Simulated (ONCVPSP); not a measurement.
**At (Z = 85), ONCV: configuration errors across variants**

```json
{
 "Element": "astatine",
 "Generator": "ONCVPSP 4.0.1",
 "Type": "optimised norm-conserving Vanderbilt (ONCV)",
 "Functional": "PBE",
 "Relativity": "fully relativistic",
 "Frozen core": "[Kr] 4d10 4f14",
 "Valence charge": "25",
 "Reference configuration": "5s2 5p6 5d10 6s2 6p4.5 (charge +0.5)",
 "Partial waves": "5s+6s: rc 1.35 bohr, ncon 3, nbas 7, qcut 11 1/bohr, 2 projectors; 5p+6p: rc 1.25 bohr, ncon 4, nbas 7, qcut 11.2 1/bohr, 2 projectors; 5d: rc 1.65 bohr, ncon 4, nbas 9, qcut 10.7 1/bohr, 2 projectors, debl 2.1 Ha",
 "Local potential": "polynomial inside 0.90 bohr (lpopt 5, dvloc0 4 Ha)",
 "Core correction": "Teter function, fcfact 4.25, rcfact 1.25"
}
```

Open shells are filled in proportion to 2j + 1.

All-electron excitation energies from the reference (eV): (1) 5s2 5p6 5d10 6s2 6p5 -4.373; (2) 5s2 5p6 5d10 6s2 6p4 6.325; (3) 5s2 5p6 5d10 6s2 6p3 25.260; (4) 5s2 5p6 5d10 6s2 6p1 90.579.

1 further variants failed, have other tests or too few solved ones, and are left out.

Errors AE − PS in meV (a dash: test not solved or not reliable):

```tsv
change	(1)	(2)	(3)	(4)	bound ghosts	GHOST(+) flags above zero
base	-0.4	+0.5	+1.5	+3.6	none	s, p3/2
s: qcut 9.2; p: qcut 9.4; d: qcut 9	-0.4	+0.5	+1.4	+2.8	none	s, p3/2
d: nproj 3	-0.4	+0.5	+1.5	+3.6	none	s, p3/2
local potential polynomial inside 0.90 bohr (lpopt 5, dvloc0 5 Ha)	-0.4	+0.5	+1.5	+3.6	none	s
d: rc 2.14	-0.4	+0.5	+1.2	-0.5	none	s, p3/2
d: qcut 13.8	-0.4	+0.5	+1.3	+1.0	none	s, p3/2
all radii but the core radius scaled by about 0.95 (s 1.28, p 1.18, d 1.56 bohr); local potential polynomial inside 0.84 bohr (lpopt 5, dvloc0 4 Ha)	-0.4	+0.5	+1.7	+4.9	none	s
```

Task: Give the same row for: core correction Teter function, fcfact 4.25, rcfact 1.1.

Result: -0.4, +0.5, +1.5, +3.8; bound ghosts: none; GHOST(+) flags above zero: s, p3/2.

Cost: 8 timed runs behind this needed 8.2 to 9.7 s of wall time each (median 8.3 s), on one thread (processor not recorded).
